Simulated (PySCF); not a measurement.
## C9H11AlO2: core ionisation energies

Species: AlMe2(trop), C9H11AlO2.
Cartesian coordinates in Å at the PBE0-D3(BJ)/def2-SVP level; atoms count from 1:
```xyz
23
C9H11AlO2 angstrom
Al     1.703    0.014    1.176
C      1.440   -0.005    3.117
H      0.378    0.092    3.394
H      1.985    0.815    3.615
H      1.808   -0.946    3.562
C      3.472    0.043    0.341
H      3.420   -0.082   -0.754
H      4.124   -0.757    0.732
H      3.991    0.997    0.535
O      0.551    1.256    0.351
C     -0.415    0.734   -0.311
C     -1.357    1.560   -0.947
C     -2.473    1.227   -1.706
C     -2.976   -0.024   -2.056
C     -2.451   -1.268   -1.709
C     -1.330   -1.581   -0.951
C     -0.402   -0.740   -0.312
O      0.571   -1.247    0.350
H     -1.153    2.624   -0.800
H     -3.040    2.084   -2.084
H     -3.881   -0.032   -2.669
H     -3.002   -2.134   -2.089
H     -1.106   -2.642   -0.806
```

Level of theory: delta-SCF UKS SCAN, pcX-2 on the ionised atom, pcseg-1 elsewhere, spin-free X2C (PySCF 2.14.0). These are vertical core ionisation energies against the vacuum level, from separate self-consistent calculations with and without the core hole.

Task: What binding energy does each computed site have?

Result: 
| atom(s) | bonded to | level | binding energy (eV) | above the level's lowest (eV) | count |
| --- | --- | --- | --- | --- | --- |
| C2/C6 | 3 H and Al | C 1s | 288.87 | 0.00 | 2 |
| C14 | 2 C and H | C 1s | 290.56 | +1.69 | 1 |
| C12/C16 | 2 C and H | C 1s | 290.62 | +1.75 | 2 |
| O10/O18 | C and Al | O 1s | 537.61 | 0.00 | 2 |
| Al1 | 2 O and 2 C | Al 1s | 1565.56 | 0.00 | 1 |

The listed C 1s values span 1.75 eV, from C2/C6 (bonded to 3 H and Al) to C12/C16 (bonded to 2 C and H). The widest gap between neighbouring values is 1.69 eV, between 288.87 and 290.56 eV.

Task: Which photon energy gives electrons from C 1s of C14 a kinetic energy of 100 eV, and what is their de Broglie wavelength?

Result: hν = 290.56 + 100 = 390.56 eV, recoil neglected; λ = 12.264 Å/√(E/eV) = 1.23 Å.

One atom of each set of topologically equivalent atoms was ionised and stands for the set; in this conformer not all members are related by symmetry, and their own values weren't computed. The list is incomplete; no value stands for C 1s of C11, C13, C15, C17 (hole states with ⟨S²⟩ of 1 or more are left out). The structure is a single PBE0-D3(BJ)/def2-SVP conformer in the gas phase; no vibrational or solvent corrections.

On 2 threads, Intel Xeon Platinum 8488C (x86_64), on a shared host, this took 2.9 min wall, 7.2 min CPU and 1.4 GiB of memory at its peak.
